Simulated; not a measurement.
Input:

Input:
```yaml
crystal:
  periodic: [false, false, false]
  atoms:
    - {symbol: Mo, position_ang: [-0.00000000, -0.00000000, -0.27163816]}
    - {symbol: O, position_ang: [0.00000000, 0.00000000, 1.42610032]}
basis:
  gaussian:
    orbitals: def2-TZVP
hamiltonian:
  xc: {name: wB97X-V}
magnetization: {spin_polarized: true, initial_magnetization: 4}
relax: {f_tol: 0.003, max_steps: 100}
```

Q: What final total energy does it print?

A: -143.31073 Eh (wB97X-V/def2-TZVP). The basis has 71 functions.

The spin state was set by rule; other spins were not relaxed.
